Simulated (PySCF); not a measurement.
Input for PySCF:
```python
from pyscf import gto, scf, dft

mol = gto.Mole()
mol.atom = '''
    Si   -0.924080    0.235043    0.078485
    Si    1.185323   -0.255263   -0.129047
    H    -2.081109    1.113487   -0.181784
    H    -1.576299   -0.830409    0.889656
'''
mol.basis = 'cc-pvdz'
mol.charge = 0
mol.spin = 0
mol.verbose = 5
mol.build()

mf = dft.RKS(mol)
mf.xc = 'pbe'
mf.kernel()
```

Problem. What does this run give for the HOMO-LUMO gap, Mulliken (on the basis functions themselves) charges in atom order?

Solution. 
The HOMO-LUMO gap comes out as 0.76 eV and the Mulliken (on the basis functions themselves) charges in atom order comes out as Si1 -0.07, Si2 0.06, H3 0.01, H4 0.00.
